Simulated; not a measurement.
`[CH2]1[AlH][CH2]S1` from Hartree–Fock to CCSD(T)

```xyz
9

C     1.116    0.436   -0.725
Al   -0.804    0.611   -0.412
C    -0.667   -0.778    0.954
S     1.123   -0.851    0.577
H     1.761    1.277   -0.459
H     1.448    0.035   -1.685
H    -1.975    1.504   -1.011
H    -0.845   -0.497    1.995
H    -1.155   -1.737    0.765
```

Total charge 0; spin multiplicity 1. The geometry is a stationary point of PBE0-D4/def2-TZVP. Frozen core, restricted reference. CBS rows extrapolate triple and quadruple zeta; past MP2 they add the triple-zeta difference.

```
     basis     HF (Eh)  MP2 corr.  CCSD corr.       (T)  CCSD(T) total
  def2-SVP  -717.80284   -0.46866    -0.51493  -0.01712     -718.33489
def2-TZVPP  -718.11736   -0.59278    -0.63482  -0.02921     -718.78139
def2-QZVPP  -718.13935   -0.63589           –         –              –
 CBS(def2)  -718.14237   -0.66783    -0.70987     as TZ     -718.88145
```

Wall times of runs on this molecule (9 atoms): PBE0-D4/def2-SVP single point, 1.6 s; PBE0-D4/def2-TZVP vibrational analysis, 2.7 min. They ran on 2 threads of Arm Neoverse V1. The hosts were shared with other jobs. The program was a development build.
